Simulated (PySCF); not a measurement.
## Spin states of MgAt⁺

Unrestricted PBE0; basis Mg def2-SVPD, At def2-SVPD with ECP60; scalar-relativistic core potentials; PySCF 2.14. Outer shells of the fragments: Mg+ 3s1; At 5d10 6s2 6p5.

Followed along the bond (rough minima from three points):

```tsv
2Ms+1	unpaired	⟨S²⟩ at the start	R at minimum (Å)	Te (eV)
1	none	0.00	2.58	0.00
3	σ ↑, π ↑	2.00	none in the scan	≤ 1.26
1	σ ↑, π ↓	1.00	none in the scan	≤ 1.30
```

Solutions found at the starting distance of 2.880 Å, counted from the lowest of them; the search is not exhaustive and high or unbound solutions are not listed, so other states can lie among these:

| 2Ms+1 | unpaired | term | E (eV) | ⟨S²⟩ | ⟨Lz²⟩ | μ (D) |
| --- | --- | --- | --- | --- | --- | --- |
| 1 | none | ¹Σ⁺ | 0.00 | 0.00 | 0.00 | -13.44 |
| 3 | σ ↑, π ↑ | ³Π | 1.03 | 2.00 | 1.00 | -6.49 |
| 1 | σ ↑, π ↓ | mixed | 1.08 | 1.00 | 1.00 | -6.51 |
| 3 | σ ↑↑ | ³Σ⁺ | 2.30 | 2.00 | 0.00 | -7.74 |
| 3 | π ↑↑ | mixed | 4.06 | 2.00 | 2.00 | -7.31 |
| 1 | π ↑↓ | mixed | 4.17 | 1.02 | 2.00 | -7.06 |

A term symbol is given only where ⟨S²⟩ and ⟨Lz²⟩ are close to those of a pure state; real π, δ and φ orbitals otherwise mix terms. A positive dipole points towards At; it is taken about the centre of mass and depends on that origin.

These are scalar-relativistic numbers at best; spin–orbit coupling would shift them, the dissociation energy most. Counting both spins, an empty level lies below a filled one in some of these solutions, because spin and occupation are held.

The PySCF run behind this (2 atoms in its input) took 11 s of wall time on one thread of Arm Neoverse V1. The host was shared, so the time is rough.
